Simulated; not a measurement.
Os III, configuration [Kr] 4d10 4f14 5s1 5p6 5d6 6p1 (not the ground configuration). Method: Dirac Kohn-Sham, LDA (Slater exchange, Perdew-Wang correlation), spin-unpolarised, spherical densities, finite nucleus; open shells fill j = l - 1/2 first; Fermi nuclear charge, rms radius 5.4126 fm; computed with a radial shooting solver on a logarithmic mesh with Libxc functionals.

Unscreened Slater integrals over Kohn-Sham orbitals (hartree). Large and small components are both included. Empty in this configuration: 6s1/2.

\begin{tabular}{lr}
integral & value \\ \hline
F0(6p1/2,6p1/2) & 0.30318 \\
F0(6p1/2,5d5/2) & 0.36313 \\
G3(6p1/2,5d5/2) & 0.058906 \\
F0(6p1/2,5d3/2) & 0.36494 \\
G1(6p1/2,5d3/2) & 0.069471 \\
F0(6p1/2,5p3/2) & 0.37893 \\
G2(6p1/2,5p3/2) & 0.023934 \\
F0(6p1/2,6s1/2) & 0.32596 \\
G1(6p1/2,6s1/2) & 0.21650 \\
F0(5d5/2,5d5/2) & 0.55562 \\
F2(5d5/2,5d5/2) & 0.28868 \\
F4(5d5/2,5d5/2) & 0.19102 \\
F0(5d5/2,5d3/2) & 0.56394 \\
F2(5d5/2,5d3/2) & 0.29286 \\
G2(5d5/2,5d3/2) & 0.29253 \\
G4(5d5/2,5d3/2) & 0.19366 \\
F0(5d5/2,5p3/2) & 0.63355 \\
F2(5d5/2,5p3/2) & 0.31312 \\
G1(5d5/2,5p3/2) & 0.37709 \\
G3(5d5/2,5p3/2) & 0.23309 \\
F0(5d5/2,6s1/2) & 0.41377 \\
G2(5d5/2,6s1/2) & 0.10820 \\
F0(5d3/2,5d3/2) & 0.57270 \\
F2(5d3/2,5d3/2) & 0.29769 \\
F0(5d3/2,5p3/2) & 0.64656 \\
F2(5d3/2,5p3/2) & 0.32397 \\
G1(5d3/2,5p3/2) & 0.39644 \\
G3(5d3/2,5p3/2) & 0.24506 \\
F0(5d3/2,6s1/2) & 0.41654 \\
G2(5d3/2,6s1/2) & 0.10111 \\
F0(5p3/2,5p3/2) & 0.76276 \\
F2(5p3/2,5p3/2) & 0.41102 \\
F0(5p3/2,6s1/2) & 0.43768 \\
G1(5p3/2,6s1/2) & 0.039117 \\
F0(6s1/2,6s1/2) & 0.35715 \\
\end{tabular}

Cost: the calculation behind this took 0.16 s (wall time) on one thread (processor not recorded).
